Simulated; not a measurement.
Fm XII, configuration [Hg] 5f7 6p2 (the NIST ground configuration).

All-electron calculation, scalar-relativistic Kohn-Sham, PBE, spin-polarised, spherical densities, finite nucleus; open shells are filled with parallel spins first (spin-orbit coupling, left out, can overturn this in heavy ions); Fermi nuclear charge, rms radius 5.89 fm (estimated from 0.836 A^(1/3) + 0.57 fm). Program: a radial shooting solver on a logarithmic mesh with Libxc functionals.

Energy parts (eV):
part                       energy
total                  -943133.21
kinetic                1152528.76
electron-nucleus      -2410648.64
Hartree                 329775.19
exchange-correlation    -14788.51

Orbitals (lengths in bohr, moments of r in powers of bohr; <r^-3> diverges for s and p1/2):
orbital  occ.  eigenvalue (eV)  <r^-3>   <1/r>      <r^2>
1s up       1        -142751.4       -   143.7  0.0002050
1s down     1        -142751.3       -   143.7  0.0002050
2s up       1        -27740.21       -   33.95   0.003027
2s down     1        -27740.08       -   33.95   0.003027
2p up       3        -22338.21   68330   26.91   0.002844
2p down     3        -22338.05   68330   26.91   0.002844
3s up       1        -7328.563       -   12.40    0.01943
3s down     1        -7327.123       -   12.40    0.01943
3p up       3        -5857.003   17130   10.45    0.02161
3p down     3        -5855.463   17140   10.46    0.02161
3d up       5        -4739.810    1750   9.593    0.01814
3d down     5        -4738.575    1751   9.594    0.01814
4s up       1        -2093.467       -   5.439    0.08802
4s down     1        -2092.488       -   5.437    0.08803
4p up       3        -1614.092    4713   4.669     0.1053
4p down     3        -1613.253    4711   4.668     0.1053
4d up       5        -1188.424   446.2   4.211     0.1138
4d down     5        -1187.479   446.0   4.211     0.1137
4f up       7        -758.4269   103.0   3.873     0.1075
4f down     7        -756.9920   103.0   3.874     0.1073
5s up       1        -626.1968       -   2.522     0.3571
5s down     1        -621.8278       -   2.532     0.3551
5p up       3        -471.6632    1232   2.150     0.4573
5p down     3        -466.2548    1245   2.160     0.4541
5d up       5        -323.9770   100.7   1.830     0.5976
5d down     5        -317.7000   102.1   1.841     0.5923
5f up       7        -184.0910   15.81   1.425     0.9334
5f down     0        -177.0381   16.06   1.432     0.9324
6s up       1        -230.2074       -   1.190      1.419
6s down     1        -222.8924       -   1.184      1.433
6p up       2        -183.5669   305.6   1.010      1.892
6p down     0        -177.0417   295.0  0.9953      1.935

The highest occupied level is 6p up at -183.57 eV. The density falls to 0.001 e/bohr^3 at r = 2.49 bohr. The spin density at the nucleus is -115.3 e/bohr^3 (1s -9.1, 2s -3.7, 3s -46.3, 4s 47.8, 5s -152.2, 6s 48.2). Summed over all electrons, <r^2> = 26.39 bohr^2, which gives a Langevin (diamagnetic) susceptibility term of -20.9 x 10^-6 cm^3/mol.

Time and hardware: the run behind this took 0.33 s of wall time on one thread (processor not recorded).
